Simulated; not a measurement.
Results of a calculation; reference values are marked as such.
Species: the krypton ion Kr5+. Configuration: [Ar] 3d10 4s1.75 4p1 4d0.25 (fractional occupations, a model configuration). Code: a radial shooting solver on a logarithmic mesh with Libxc functionals. Model: scalar-relativistic Kohn-Sham, PBEsol, spin-polarised, spherical densities, finite nucleus; open shells are filled with parallel spins first; Fermi nuclear charge, rms radius 4.1884 fm.

Local quantities along the radius. ELF = 1/(1 + alpha^2) is the electron localisation function; alpha = (tau - tau_W)/tau_unif compares the Pauli kinetic energy density with that of the uniform gas (summed over spins); s = |grad rho|/(2 (3 pi^2)^(1/3) rho^(4/3)) is the reduced gradient; r v_xc is r times the local exchange-correlation potential of spin up (hartree bohr). tau is taken from the large components.

r (bohr)    ELF    alpha       s    r v_xc
0.001598  1.000  0.01956  0.5693  -0.07561
0.002081  1.000  0.01976  0.5286  -0.08902
0.002731  1.000  0.02044  0.4993   -0.1071
0.003556  1.000  0.02172  0.4811   -0.1296
0.00463   0.999  0.02381  0.4717   -0.1576
0.006078  0.999  0.02724  0.4708   -0.1930
0.007914  0.999  0.03258  0.4784   -0.2342
0.01039   0.998  0.04169  0.4961   -0.2833
0.01353   0.997  0.05717  0.5246   -0.3362
0.01775   0.992  0.08743  0.5682   -0.3929
0.02312   0.978   0.1485  0.6267   -0.4451
0.0301    0.924   0.2863  0.6976   -0.4876
0.03951   0.722   0.6209  0.7533   -0.5156
0.05145   0.403    1.217  0.6986   -0.5306
0.06753   0.301    1.524  0.4641   -0.5667
0.08794   0.486    1.029  0.2955   -0.6744
0.1154    0.734   0.6019  0.3347   -0.8026
0.1503    0.777   0.5363  0.4792   -0.8731
0.1957    0.547   0.9096  0.6173   -0.8608
0.2569    0.258    1.695  0.4622   -0.8268
0.3345    0.448    1.110  0.2141   -0.9756
0.4391    0.740   0.5921  0.3109    -1.136
0.5717    0.763   0.5578  0.5315    -1.155
0.7504    0.539   0.9250  0.8339    -1.011
0.9771    0.220    1.883  0.9890   -0.8385
1.272     0.310    1.491  0.8390   -0.8406
1.67      0.610   0.7993   1.180   -0.8289
2.175     0.374    1.293   2.242   -0.6080
2.854     0.039    4.936   4.912   -0.4280
3.717     0.002    25.73   12.27   -0.3100
4.879     0.000    190.0   41.26   -0.1334

On this mesh the ELF has minima near r = 0.068, 0.26, 1.1 bohr, which separate the shells, and maxima near 0.13 (0.78), 0.50 (0.78), 1.7 (0.61).

Time and hardware: the run behind this took 0.16 s of wall time on one thread of Arm Neoverse V2. The host was shared, so the time is rough.
